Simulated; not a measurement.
Total energies of FeCpI(PF3)2 (C₅H₅F₆FeIP₂) from the program at PBE-D4/def2-SVP, gas phase (1 Eh = 27.2114 eV = 2625.5 kJ/mol). The reference geometry is relaxed at PBE0-D4/def2-SVP.

```xyz
20

Fe   -0.051   -0.242   -0.190
C     0.689   -0.995    1.600
C     0.478    0.422    1.684
C     1.282    1.045    0.701
C     2.002    0.020    0.000
C     1.634   -1.224    0.569
H     0.216   -1.758    2.216
H    -0.185    0.934    2.379
H     1.341    2.117    0.515
H     2.706    0.168   -0.817
H     1.969   -2.200    0.224
I    -0.455   -2.264   -1.771
P    -0.264    0.986   -1.846
F     0.841    0.940   -2.979
F    -0.204    2.561   -1.608
F    -1.546    0.970   -2.765
P    -2.055   -0.352    0.331
F    -3.220   -0.275   -0.729
F    -2.617    0.754    1.332
F    -2.564   -1.606    1.154
```

| state | geometry | energy (Eh) |
| --- | --- | --- |
| charge 0 singlet | reference | -3034.72903 |
| charge 1 doublet | reference | -3034.44927 |
| charge 0 triplet | relaxed at PBE0-D4/def2-SVP | -3034.68095 |
| charge 0 quintet | relaxed at PBE0-D4/def2-SVP | -3034.66355 |

In the def2 sets I takes a core potential; there is no spin–orbit coupling.

Q: Work out the vertical ionisation energy to the doublet.

A: E(charge 1 doublet) − E(charge 0 singlet) = -3034.44927 − (-3034.72903) = 0.27976 Eh = 7.61 eV. For comparison, −ε of the highest occupied level is 5.07 eV at this level, 2.54 eV less.

Q: Which of the charge 0 states is lowest, and how far above it are the others?

A: The singlet. triplet: -3034.68095 − (-3034.72903) = 0.04808 Eh = 126.2 kJ/mol; quintet: -3034.66355 − (-3034.72903) = 0.06548 Eh = 171.9 kJ/mol.

The restricted singlet is unstable towards broken spin symmetry in Hartree–Fock (as tested in another run); at PBE-D4/def2-SVP this wasn't settled.

Run times: 4 timed runs behind this (PBE-D4/def2-SVP single point; inputs of 20 atoms) took 4.8 to 11 s of wall time each, on 6 threads of Intel Xeon at 2.7 GHz. Launch command: `dft run in.yaml --threads 6 --pin off --events-out ev --progress --plain --max-ram 7833MiB`. The hosts were shared with other jobs. The program was a development build.
